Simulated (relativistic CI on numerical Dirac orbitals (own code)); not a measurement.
Energy levels of Lr77+

Computed by Dirac-Coulomb-Breit CI, orbitals from a KLI potential per configuration, a model potential for QED, unscaled Slater integrals (own radial code, finite nucleus).

CI space (outside the closed core [Ne]): 3s2 3p6 3d8, 3s2 3p5 3d9, 3s2 3p4 3d10, 3s 3p6 3d9, 3p6 3d10, 3s 3p5 3d10, 3s2 3p6 3d7 4s, 3s2 3p6 3d7 4p, 3s2 3p4 3d9 4s, 3s2 3p6 3d7 4d, 3s2 3p5 3d8 4s, 3s2 3p6 3d7 4f, 3s2 3p4 3d9 4p, 3s2 3p6 3d6 4s2, 3s2 3p4 3d9 4d, 3s2 3p5 3d8 4p, 3s 3p5 3d9 4s, 3s2 3p6 3d6 4s 4p, 3s2 3p5 3d8 4d, 3s 3p5 3d9 4p, 3s2 3p6 3d6 4s 4d, 3s2 3p6 3d7 5s, 3s2 3p6 3d6 4p2, 3s2 3p5 3d8 4f, 3s2 3p5 3d7 4s2, 3s 3p6 3d8 4s, 3s2 3p6 3d7 5p, 3s 3p5 3d9 4d, 3s2 3p6 3d6 4p 4d, 3s2 3p6 3d7 5d, 3s2 3p5 3d7 4s 4p, 3s2 3p6 3d7 5f, 3p6 3d9 4s, 3s2 3p6 3d7 5g, 3s 3p6 3d8 4p, 3p6 3d9 4p. Levels of other configurations are missing.

The lowest level is 3s2 3p6 3d8 3F_4, with 83 % of that term; Hund's rules for 3s2 3p6 3d8 give 3F with J = 4, in agreement.

| No. | Configuration | Term | J | E (eV) | % | Next component (%) | Landé g |
| --- | --- | --- | --- | --- | --- | --- | --- |
| 1 | 3s2 3p6 3d8 | 3F | 4 | 0.00 | 83 | 17 1G | 1.183 |
| 2 | 3s2 3p6 3d8 | 1D | 2 | 14.68 | 48 | 44 3P | 1.170 |
| 3 | 3s2 3p6 3d8 | 1S | 0 | 48.14 | 56 | 44 3P |  |
| 4 | 3s2 3p6 3d8 | 3F | 3 | 322.22 | 100 |  | 1.059 |
| 5 | 3s2 3p6 3d8 | 3P | 2 | 337.40 | 51 | 27 3F | 1.138 |
| 6 | 3s2 3p6 3d8 | 1G | 4 | 343.04 | 83 | 17 3F | 1.019 |
| 7 | 3s2 3p6 3d8 | 3P | 1 | 346.78 | 100 |  | 1.478 |
| 8 | 3s2 3p6 3d8 | 3F | 2 | 655.43 | 65 | 30 1D | 0.784 |
| 9 | 3s2 3p6 3d8 | 3P | 0 | 694.09 | 56 | 44 1S |  |
| 10 | 3s2 3p5 3d9 | 3F° | 4 | 893.45 | 100 |  | 1.225 |
| 11 | 3s2 3p5 3d9 | 1D° | 2 | 909.17 | 49 | 40 3P° | 1.176 |
| 12 | 3s2 3p5 3d9 | 3D° | 3 | 933.75 | 74 | 23 1F° | 1.225 |
| 13 | 3s2 3p5 3d9 | 1P° | 1 | 951.29 | 58 | 33 3P° | 1.095 |
| 14 | 3s2 3p5 3d9 | 3D° | 2 | 1238.42 | 54 | 18 3F° | 1.049 |
| 15 | 3s2 3p5 3d9 | 3P° | 0 | 1251.78 | 100 |  |  |
| 16 | 3s2 3p5 3d9 | 3F° | 3 | 1252.36 | 54 | 42 1F° | 1.032 |
| 17 | 3s2 3p5 3d9 | 3P° | 1 | 1252.62 | 51 | 41 3D° | 1.020 |
| 18 | 3s2 3p4 3d10 | 3P | 2 | 1835.90 | 67 | 33 1D | 1.310 |
| 19 | 3s2 3p4 3d10 | 1S | 0 | 1868.58 | 66 | 34 3P |  |
| 20 | 3s2 3p5 3d9 | 3P° | 2 | 2637.40 | 48 | 36 3D° | 1.269 |
| 21 | 3s2 3p5 3d9 | 3F° | 3 | 2646.29 | 42 | 36 1F° | 1.083 |
| 22 | 3s2 3p5 3d9 | 3F° | 2 | 2934.52 | 74 | 20 1D° | 0.738 |
| 23 | 3s2 3p5 3d9 | 3D° | 1 | 2988.17 | 49 | 34 1P° | 0.813 |
| 24 | 3s 3p6 3d9 | 3D | 3 | 3041.05 | 100 |  | 1.307 |
| 25 | 3s 3p6 3d9 | 1D | 2 | 3060.64 | 55 | 45 3D | 1.054 |
| 26 | 3s 3p6 3d9 | 3D | 1 | 3368.78 | 100 |  | 0.476 |
| 27 | 3s 3p6 3d9 | 3D | 2 | 3376.72 | 55 | 42 1D | 1.068 |
| 28 | 3d7(4F) 4s | 5F | 5 | 3546.80 | 52 | 40 3G | 1.267 |
| 29 | 3s2 3p4 3d10 | 3P | 1 | 3546.90 | 100 |  | 1.477 |
| 30 | 3d7(4F) 4s | 3F | 4 | 3552.62 | 42 | 22 1G | 1.105 |
| 31 | 3s2 3p4 3d10 | 1D | 2 | 3568.08 | 65 | 31 3P | 1.129 |
| 32 | 3d7(2P) 4s | 3P | 2 | 3569.82 | 51 | 18 3D | 1.387 |
| 33 | 3d7(2P) 4s | 1P | 1 | 3572.13 | 32 | 31 3D | 0.981 |
| 34 | 3d7(2D) 4s | 3D | 3 | 3582.07 | 53 | 21 5P | 1.321 |
| 35 | 3d7(2D) 4s | 1D | 2 | 3585.56 | 32 | 22 3D | 1.051 |
| 36 | 3d7(2G) 4p | 3F° | 4 | 3719.43 | 34 | 27 5D° | 1.240 |
| 37 | 3d7(4F) 4p | 3G° | 5 | 3721.54 | 36 | 17 3H° | 1.133 |
| 38 | 3d7(2P) 4p | 3P° | 1 | 3741.32 | 30 | 22 3D° | 1.319 |
| 39 | 3d7(2P) 4p | 3D° | 2 | 3742.16 | 29 | 23 3F° | 1.051 |
| 40 | 3d7(2D) 4p | 3P° | 2 | 3753.91 | 29 | 27 3D° | 1.276 |
| 41 | 3d7(2D) 4p | 3F° | 3 | 3755.17 | 27 | 23 3D° | 1.097 |
| 42 | 3d7(4F) 4s | 5F | 4 | 3872.25 | 72 | 11 1G | 1.254 |
| 43 | 3d7(4F) 4s | 3F | 3 | 3876.09 | 46 | 33 5F | 1.051 |
| 44 | 3d7(4F) 4s | 5F | 5 | 3880.22 | 41 | 26 3H | 1.191 |
| 45 | 3d7(4F) 4s | 3F | 4 | 3884.32 | 40 | 37 3H | 1.016 |

Energies count from the lowest computed level; ° marks odd parity. Percentages are summed over parent terms; the parents shown are those of the largest component, closed shells are left out there.

The mean weight of the leading LS term, summed over parents, in these 45 levels is 59 %, and that of the leading jj configuration (from the same eigenvectors) 100 %, so jj coupling describes them better and the LS labels are nominal.

At this charge energies of transitions that change n are usually good to better than 1 %, and those within a shell (Δn = 0) to a few per cent.

LS names give the leading component of a level, which can be under half, so a name can repeat, a term be missing and a line seem to break the LS rules.

Run time: the calculation behind this took 10 s (wall time) on one thread (processor not recorded).
